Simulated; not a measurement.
Species: neutral livermorium. Configuration: [Rn] 5f14 6d10 7s2 7p4 (a chosen configuration; the ground configuration is not known). All-electron calculation, Dirac Kohn-Sham, PBEsol, spin-unpolarised, spherical densities, finite nucleus; open shells fill j = l - 1/2 first; Fermi nuclear charge, rms radius 6.12 fm (estimated from 0.836 A^(1/3) + 0.57 fm). Program: a radial shooting solver on a logarithmic mesh with Libxc functionals.

Spin-orbit splittings of the eigenvalues, e(l+1/2) - e(l-1/2), with zeta = 2 splitting/(2l+1) and mean radii in bohr:

\begin{tabular}{lrrrrr}
shell & occ. & splitting (eV) & zeta (eV) & <r> j=l-1/2 & <r> j=l+1/2 \\ \hline
2p & 6 & 13310 & 8874 & 0.02865 & 0.04281 \\
3p & 6 & 3239 & 2159 & 0.09194 & 0.1172 \\
3d & 10 & 526.4 & 210.6 & 0.09964 & 0.1063 \\
4p & 6 & 933.9 & 622.6 & 0.2096 & 0.2553 \\
4d & 10 & 144.4 & 57.78 & 0.2462 & 0.2580 \\
4f & 14 & 43.00 & 12.29 & 0.2369 & 0.2423 \\
5p & 6 & 274.8 & 183.2 & 0.4270 & 0.5147 \\
5d & 10 & 37.82 & 15.13 & 0.5397 & 0.5647 \\
5f & 14 & 8.532 & 2.438 & 0.6347 & 0.6496 \\
6p & 6 & 62.78 & 41.85 & 0.8904 & 1.108 \\
6d & 10 & 5.556 & 2.222 & 1.364 & 1.459 \\
7p & 4 & 6.164 & 4.109 & 2.368 & 3.433 \\
\end{tabular}

The calculation behind this took 0.19 s on one thread (processor not recorded).
